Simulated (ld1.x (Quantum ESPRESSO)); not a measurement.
# Cu: TM pseudisation with PBE, scalar-relativistic reference atom.

Cu, norm-conserving Troullier–Martins (Kleinman–Bylander form), made with ld1.x (Quantum ESPRESSO) 7.5 (PBE, scalar-relativistic). Core [Ar], reference 3d10 4s0.5 4p0.5. Waves: 4p (bound): rc 3.30 bohr; 3d (bound): rc 1.25 bohr; 4f channel at 0.4 Ry: rc 3.05 bohr; 4s (bound): rc 1.95 bohr. Local part: the s channel. Core correction: none.

All-electron outer shells of the reference configuration (PBE, scalar-relativistic, ld1.x):

```csv
shell,level (eV),outermost node (bohr),outermost maximum (bohr)
3s,-115.85,0.29,0.61
3p,-73.30,0.26,0.62
3d,-6.18,–,0.60
4s,-5.42,0.89,2.24
4p,-1.27,0.97,3.47
```

(1) Does this generation succeed?

Results:

(1) No. ld1.x (Quantum ESPRESSO) 7.5 stopped with "run_pseudo: Errors in PS-KS equation": the pseudo-atom solver did not find the valence states with the expected number of nodes, which is the usual sign of a ghost state.

Time and hardware: the run behind this lasted 0.37 s of wall time on one thread (processor not recorded).
